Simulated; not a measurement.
Input:

```yaml
crystal:
  periodic: [false, false, false]
  atoms:
    - { symbol: B, position_ang: [0.039399, -0.166156, 0.12103] }
    - { symbol: "N", position_ang: [0.015131, -0.051728, 1.695646] }
    - { symbol: H, position_ang: [-0.760161, 0.508347, 2.083435] }
    - { symbol: H, position_ang: [0.902012, 0.216566, 2.142513] }
    - { symbol: "N", position_ang: [1.243876, 0.243913, -0.514951] }
    - { symbol: H, position_ang: [2.155823, 0.10406, -0.078316] }
    - { symbol: H, position_ang: [1.308844, 0.172658, -1.531414] }
    - { symbol: C, position_ang: [-1.377568, -0.033872, -0.567786] }
    - { symbol: H, position_ang: [-2.16471, -0.619677, -0.053534] }
    - { symbol: H, position_ang: [-1.697572, 1.035212, -0.566841] }
    - { symbol: H, position_ang: [-1.359379, -0.367688, -1.624424] }
    - { symbol: P, position_ang: [0.096194, -2.904392, 0.70112] }
    - { symbol: H, position_ang: [-0.420642, -2.805235, -0.637971] }
    - { symbol: H, position_ang: [1.470187, -2.82467, 0.268583] }
    - { symbol: H, position_ang: [-0.102935, -1.196239, 1.696911] }
basis:
  gaussian: { orbitals: def2-SVP }
hamiltonian:
  xc: pbe
  dispersion: d4
phonons: {}
```

Command:

```bash
$ dft run input.yaml --threads 4 --pin off --max-ram 5120MiB --backend cpu --events-out ev --progress --plain --runs-dir out
```

Hardware: 4 threads of Intel(R) Xeon(R) Platinum 8488C (Sapphire Rapids) (shared host).

Task: Roughly how long does this run take, and how much memory?

Result: 52 s, with a peak of 0.18 GiB, for 0 ionic steps.
